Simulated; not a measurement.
Reactions of `BOC[SiH2]Br`.

Program: an electronic-structure code. Geometries: PBE0-D4/def2-TZVP. ΔE: electronic, gas phase. CBS: MP2 limit from def2 TZ/QZ plus the TZ coupled-cluster correction, frozen cores. This one scheme is used for every species. Functionals use def2-TZVPP. Triplets are unrestricted, without spin–orbit coupling. def2 core potentials past Kr. For Br, Ga, Sn outer-core shells are correlated without core-valence functions, which leaves a few kJ/mol of doubt a bond. Scalar relativity is left out up to krypton. Each species was taken in one conformer, which may not be the lowest. Close contacts that the SMILES don't draw, and that count in the energies: Cl···B 2.13 Å in `BC(Cl)CC`.

```
                                                            reaction  CCSD(T)/CBS(def2) (kJ/mol)
                            `BOC[SiH2]Br` + CH₄ → `BOC[SiH2]C` + HBr                         103
         `BOC[SiH2]Br` + `CN[SiH2]F` → `BN(C)[SiH2]F` + `OC[SiH2]Br`                          10
                    `BOC[SiH2]Br` → `BO[SiH2]Br` + `[CH2]` (triplet)                         284
                              `BOC[SiH2]Br` + H₂ → `BOC[SiH3]` + HBr                          81
                          `BOC[SiH2]Br` + HBr → `BrC[SiH2]Br` + `BO`                           ?
                 `BOC[SiH2]Br` + `CCCCl` → `BC(Cl)CC` + `OC[SiH2]Br`                         135
             `BOC[SiH2]Br` + `O[SiH2]F` → `BO[SiH2]F` + `OC[SiH2]Br`                          15
`BOC[SiH2]Br` + `Cl[SiH2][SnH3]` → `B[SiH](Cl)[SnH3]` + `OC[SiH2]Br`                         158
               `BOC[SiH2]Br` + `OC1=CN1` → `Br[SiH2]C1=CN1` + `BOCO`                           ?
        `BOC[SiH2]Br` + `[NH2][GaH2]` → `B[NH][GaH2]` + `OC[SiH2]Br`                           ?
```

Task: Fill in the missing values. (An estimate is asked.)

Result: the program gave: `BOC[SiH2]Br` + HBr → `BrC[SiH2]Br` + `BO`: -49.6 kJ/mol; `BOC[SiH2]Br` + `OC1=CN1` → `Br[SiH2]C1=CN1` + `BOCO`: -52.0 kJ/mol; `BOC[SiH2]Br` + `[NH2][GaH2]` → `B[NH][GaH2]` + `OC[SiH2]Br`: +15.6 kJ/mol.

Largest T1 diagnostic: 0.014, for `[NH2][GaH2]`.

Wall times of runs on species here (2 to 14 atoms): PBE0-D4/def2-TZVPP single point (24 runs), 0.05 to 4.2 s each on 2 to 4 threads; PBE0-D4/def2-TZVP relaxation (24 runs), 0.15 s to 3 min each on 2 to 4 threads; CCSD(T)/def2-TZVPP single point (24 runs), 0.1 s to 7.7 min each on 2 to 4 threads, plus one NVIDIA H100 GPU for one of the runs; PBE0-D4/def2-TZVP vibrational analysis (20 runs), 0.15 s to 3.7 min each on 2 to 4 threads. They ran on various AMD EPYC, Arm Neoverse and Intel Xeon processors (where recorded). Some hosts and some GPUs were shared, and the program was a development build.
